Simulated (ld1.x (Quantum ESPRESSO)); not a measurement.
**U: TM pseudisation with LDA (PZ), scalar-relativistic reference atom.**

| Quantity | Value |
| --- | --- |
| Element | U (Z = 92) |
| Generator | ld1.x (Quantum ESPRESSO) 7.5 |
| Type | norm-conserving Troullier–Martins (Kleinman–Bylander form) |
| Functional | LDA (PZ) |
| Relativity | scalar-relativistic |
| Frozen core | [Xe] 4f14 5d10 |
| Valence charge | 14 |
| Reference configuration | 5f3 6s2 6p6 6d1 7s1 7p1 |
| Partial waves | 6s (bound): rc 2.20 bohr; 6d (bound): rc 2.35 bohr; 5f (bound): rc 1.25 bohr; 6p (bound): rc 3.05 bohr |
| Local potential | the p channel |
| Core correction | Bessel-smoothed model core, default radius (core density twice the valence density) |

Occupied shells without a wave of their own: 7p, 7s. They enter only through the test configuration that unscreens the potential, and ld1.x also counts them in the model core charge.

All-electron outer shells of the reference configuration (LDA (PZ), scalar-relativistic, ld1.x):

```json
{"shell": "5p", "level (eV)": "-208.56", "outermost node (bohr)": "0.41", "outermost maximum (bohr)": "0.71"}
{"shell": "5d", "level (eV)": "-100.40", "outermost node (bohr)": "0.43", "outermost maximum (bohr)": "0.80"}
{"shell": "6s", "level (eV)": "-49.49", "outermost node (bohr)": "0.78", "outermost maximum (bohr)": "1.35"}
{"shell": "6p", "level (eV)": "-24.76", "outermost node (bohr)": "0.89", "outermost maximum (bohr)": "1.61"}
{"shell": "7s", "level (eV)": "-5.28", "outermost node (bohr)": "1.74", "outermost maximum (bohr)": "3.37"}
{"shell": "5f", "level (eV)": "-4.86", "outermost node (bohr)": "0.44", "outermost maximum (bohr)": "1.07"}
{"shell": "6d", "level (eV)": "-3.56", "outermost node (bohr)": "1.07", "outermost maximum (bohr)": "2.38"}
{"shell": "7p", "level (eV)": "-1.88", "outermost node (bohr)": "2.20", "outermost maximum (bohr)": "4.85"}
```

Question: Is a potential produced?

Answer: No. ld1.x (Quantum ESPRESSO) 7.5 stopped with "run_pseudo: Errors in PS-KS equation": the pseudo-atom solver did not find the valence states with the expected number of nodes, which is the usual sign of a ghost state. Before that it printed "Warning: n=3, l=1 expected 1 nodes, found 0".

A run of the calculation behind this lasted 0.77 s of wall time on one thread (processor not recorded).
